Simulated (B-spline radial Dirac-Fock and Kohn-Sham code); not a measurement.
## Binding energies of Rn⁴²⁺

System: radon as Rn⁴²⁺, configuration [Kr] 4d8; nuclear rms radius 5.6915 fm (A = 222).

Calculated with a radial atomic solver, using ΔSCF Dirac-Fock with Breit, self-energy and vacuum polarisation, finite nucleus, configuration average. No correlation. Energies are counted from the vacuum level. Subshells whose hole state is unreliable or did not converge are left out.

All terms are in eV, carry their sign (relaxation lowers the binding energy) and add up to the binding energy; ⟨r⟩ is the mean radius of the orbital in the initial state.

```tsv
subshell	−ε (Koopmans)	relaxation	Breit	QED	binding energy	⟨r⟩ (bohr)
1s	100959.9	-69.69	-381.41	-201.80	100307.0	0.015
2s	20083.2	-30.66	-46.65	-31.99	19973.9	0.062
2p1/2	19362.2	-35.88	-76.38	-1.55	19248.4	0.051
2p3/2	16608.5	-31.12	-43.36	-3.85	?	0.060
3s	6391.2	-9.18	-9.64	-7.64	6364.8	0.161
3p1/2	6069.7	-10.23	-15.80	-0.59	6043.1	0.152
3p3/2	5428.0	-8.63	-8.61	-1.04	5409.7	0.168
4s	2774.9	-1.58	-2.88	-2.33	2768.1	0.333
4p1/2	2628.4	-1.70	-4.62	-0.17	2621.9	0.330
4p3/2	2432.2	-1.41	-2.45	-0.32	2428.0	0.355
4d	2179.9	-1.51	-1.49	0.10	2177.0	0.352
```

Q: Which binding energy belongs in the row of 2p3/2?

A: 16530.2 eV, the sum of the terms in that row (to rounding).

For the deepest level, K (1s), the Breit terms make up -0.380 % of the binding energy, QED -0.201 % and orbital relaxation -0.069 %.

Spin-orbit splittings: 2p 2718.2 eV, 3p 633.3 eV, 4p 193.8 eV.

Going to the tabulated ground configuration of the next ion removes an electron from N4,5 (4d), computed at 2177.0 eV. NIST lists 2158 ± 4 eV as the ionisation energy of this species (theoretical), -18.97 eV from the computed value. Where a p, d or f shell is open in either ion the computed value averages over both j values and all terms, while the table refers to the lowest levels; that difference holds spin-orbit splitting (largest in heavy or highly charged ions), term energies where several electrons share open shells, and correlation, and it can reach 10 % or more.
